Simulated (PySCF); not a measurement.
Al2(mu-F)2(Br)4 (Al2Br4F2), SMILES [F][Al]([Br])[Br].[F][Al]([Br])[Br] (of the two monomers; the molecule is their bridged dimer), neutral, multiplicity 1.

The structure is a stationary point at B3LYP-D3(BJ)/def2-SVP. The isomer is the one that the SMILES or the coordinates give; other isomers of the formula were not compared.

These are PBE/def2-SVP run with PySCF values and carry that method's errors.

Isolated molecule, no solvent.

```
Property                                                                                                         Result
---------------------------------------------------------------------------------------------  ------------------------
total energy                                                                                       -10978.09166 hartree
point group                                                                                                         D2h
highest occupied level                                                                                         -7.44 eV
lowest empty level                                                                                             -1.95 eV
orbital gap                                                                                                     5.49 eV
dipole moment                                                                                                    0.00 D
quadrupole, principal values (traceless, Buckingham form, about the centre of nuclear charge)    -3.50, -1.19, 4.69 D·Å
mean static polarisability                                                                       100.0 bohr³ (14.82 Å³)
polarisability, principal values                                                               68.4, 102.0, 129.6 bohr³
```
